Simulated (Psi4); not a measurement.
Two rigid molecules brought together: H2S ··· C4H4S (SMILES S and c1ccsc1). Monomers: optimised at B3LYP-D3(BJ) (def2-TZVP), held rigid. Orientation: lowest of the rigid-body minima from ten starts at GFN2-xTB. R is the distance of the centres of mass, along which the second monomer moves.

- PBE/def2-TZVP, counterpoise-corrected (Psi4)
- PBE-D3(BJ)/def2-TZVP, counterpoise-corrected (Psi4)
- B3LYP/def2-TZVP, counterpoise-corrected (Psi4)
- SAPT0/jun-cc-pVDZ, frozen core (Psi4)

Interaction energies in kcal/mol; the last columns give the difference from SAPT0:

| R / Å | PBE/def2-TZVP | PBE-D3(BJ)/def2-TZVP | B3LYP/def2-TZVP | SAPT0/jun-cc-pVDZ | PBE/def2-TZVP − SAPT0/jun-cc-pVDZ | PBE-D3(BJ)/def2-TZVP − SAPT0/jun-cc-pVDZ | B3LYP/def2-TZVP − SAPT0/jun-cc-pVDZ |
|---|---|---|---|---|---|---|---|
| 3.10 | 6.06 | 2.98 | 8.59 | 4.21 | 1.86 | -1.22 | 4.39 |
| 3.30 | 2.61 | -0.09 | 4.45 | 0.79 | 1.83 | -0.88 | 3.66 |
| 3.52 | 0.75 | -1.53 | 2.10 | -0.85 | 1.60 | -0.69 | 2.95 |
| 3.70 | 0.03 | -1.93 | 1.12 | -1.33 | 1.35 | -0.60 | 2.45 |
| 3.89 | -0.33 | -1.97 | 0.57 | -1.43 | 1.10 | -0.53 | 2.00 |
| 4.10 | -0.47 | -1.79 | 0.28 | -1.34 | 0.87 | -0.45 | 1.62 |
| 4.37 | -0.46 | -1.46 | 0.14 | -1.11 | 0.65 | -0.34 | 1.25 |
| 4.69 | -0.37 | -1.07 | 0.08 | -0.85 | 0.48 | -0.22 | 0.93 |
| 5.19 | -0.24 | -0.64 | 0.02 | -0.55 | 0.32 | -0.09 | 0.58 |
| 5.86 | -0.12 | -0.33 | -0.03 | -0.32 | 0.20 | 0.00 | 0.29 |
| 6.94 | -0.06 | -0.13 | -0.05 | -0.16 | 0.10 | 0.02 | 0.11 |
| 8.23 | -0.04 | -0.06 | -0.03 | -0.08 | 0.04 | 0.02 | 0.04 |

PBE/def2-TZVP is furthest from SAPT0/jun-cc-pVDZ at 3.10 (1.86 kcal/mol, above); its mean absolute difference over the points is 0.87 kcal/mol.

PBE-D3(BJ)/def2-TZVP is furthest from SAPT0/jun-cc-pVDZ at 3.10 (-1.22 kcal/mol, below); its mean absolute difference over the points is 0.42 kcal/mol.

B3LYP/def2-TZVP is furthest from SAPT0/jun-cc-pVDZ at 3.10 (4.39 kcal/mol, above); its mean absolute difference over the points is 1.69 kcal/mol.
